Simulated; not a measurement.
As, charge -1, singlet (a state made from the parent by changing its charge) (a gas-phase anion, which may not be bound at this level). The ground state of As⁻ is a triplet; the closed-shell singlet computed here is an excited state.

The input:
Input:
```yaml
crystal:
  periodic: [false, false, false]
  atoms:
    - {symbol: As, position_ang: [0.00000000, 0.00000000, 0.00000000]}
basis:
  gaussian:
    orbitals: 3-21G.json
hamiltonian:
  xc: b3lyp
total_charge: -1
```
The basis file holds 3-21G in the JSON format of the Basis Set Exchange.

Q: What is the computed total energy (B3LYP/3-21G)?

A: -2225.0498 Eh

Q: How many basis functions does 3-21G give for this input, with Cartesian d functions?

A: 23

A gas-phase anion may not be bound at this level; its values then depend on the basis.
